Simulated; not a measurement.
Values are calculated unless marked as measured or tabulated.
Species: Np49+. Configuration: [Kr] 4d8.

Code: a radial shooting solver on a logarithmic mesh with Libxc functionals. Model: scalar-relativistic Kohn-Sham, BLYP, spin-polarised, spherical densities, finite nucleus; open shells are filled with parallel spins first (spin-orbit coupling, left out, can overturn this in heavy ions); Fermi nuclear charge, rms radius 5.7436 fm.

Energy parts (eV):
total: -737349.17
kinetic: 877712.30
electron-nucleus: -1760726.26
Hartree: 156108.27
exchange-correlation: -10443.49

Orbitals (lengths in bohr, moments of r in powers of bohr):
| orbital | occ. | eigenvalue (eV) | <r> |
|---|---|---|---|
| 1s up | 1 | -121421.3 | 0.01344 |
| 1s down | 1 | -121421.2 | 0.01344 |
| 2s up | 1 | -24741.19 | 0.05640 |
| 2s down | 1 | -24738.31 | 0.05639 |
| 2p up | 3 | -20903.28 | 0.05268 |
| 2p down | 3 | -20900.79 | 0.05268 |
| 3s up | 1 | -8007.897 | 0.1445 |
| 3s down | 1 | -8006.461 | 0.1444 |
| 3p up | 3 | -6938.891 | 0.1484 |
| 3p down | 3 | -6937.306 | 0.1484 |
| 3d up | 5 | -6041.412 | 0.1348 |
| 3d down | 5 | -6038.992 | 0.1347 |
| 4s up | 1 | -3554.796 | 0.2945 |
| 4s down | 1 | -3548.320 | 0.2946 |
| 4p up | 3 | -3171.150 | 0.3102 |
| 4p down | 3 | -3164.801 | 0.3103 |
| 4d up | 5 | -2816.920 | 0.3098 |
| 4d down | 3 | -2810.530 | 0.3099 |

The highest occupied level is 4d down at -2810.5 eV. For comparison, the ionisation energy in NIST's Atomic Spectra Database is 2817 eV (theoretical). In exact Kohn-Sham theory the highest level is minus the ionisation energy; the functional's error, spin-orbit coupling or QED terms that a run lacks, the filling of open shells and the uncertainty of a tabulated value can all part the two. Spin moment in Bohr magnetons: 2. The electron density at the nucleus is 7.466e+06 e/bohr^3 (large components only).

Time and hardware: the run behind this took 0.21 s of wall time on one thread (processor not recorded).
